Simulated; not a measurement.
Consider the ligand exchange at a Zr–F bond: `[F][Zr]([F])([F])[F]` + `CC(C)(C)N` → `CC(C)(C)[NH][Zr]([F])([F])[F]` + H–F.

Gas-phase electronic energies from the program, PBE0-D4/def2-TZVP geometries. CCSD(T)/CBS is the MP2 limit (def2-TZVPP, def2-QZVPP) plus CCSD(T) − MP2 in def2-TZVPP, frozen cores. This one scheme is used for every species. DFT in def2-TZVPP. def2 core potentials past Kr. For Zr outer-core shells are correlated without core-valence functions, which leaves a few kJ/mol of doubt a bond. Each species was taken in one conformer, which may not be the lowest.

```csv
level,ΔE (kcal/mol)
LDA (SPW92),23.4
BLYP,29.9
r2SCAN,26.9
RPA@PBE/def2-TZVPP,21.7
MP2/def2-TZVPP,20.8
SCS-MP2/def2-TZVPP,22.8
SCS-MP2/def2-QZVPP,23.1
MP2/CBS(def2),21.0
```

Problem. What does CCSD(T)/CBS give? (Estimate.)

Solution. The program gave: +22.1 kcal/mol. The listed levels differ from it by 1.3, 7.8, 4.8, -0.4, -1.3, 0.7, 1.0, -1.1 kcal/mol.

Largest T1 diagnostic among the species: 0.018.

At CCSD(T), def2-SVP lies +2.1 kcal/mol from the extrapolated value and def2-TZVPP −0.2 kcal/mol. From PBE to PBE0 (25 % exact exchange), in def2-TZVPP and without D4, ΔE moves by −0.8 kcal/mol.

CCSD(T)/CBS has its own doubt, a few kJ/mol and more with outer-core shells, so smaller differences from it don't rank the levels.

Wall-clock times of runs on species here (2 to 19 atoms): CCSD(T)/def2-QZVPP single point, 0.75 s on 2 threads; CCSD(T)/def2-TZVPP single point (4 runs), 0.25 s to 10 min each on 2 to 5 threads, plus one NVIDIA H100 GPU for one of the runs. They ran on AMD EPYC 7R13 or Arm Neoverse V2 (where recorded). Some hosts and some GPUs were shared with other jobs. The program was a development build.
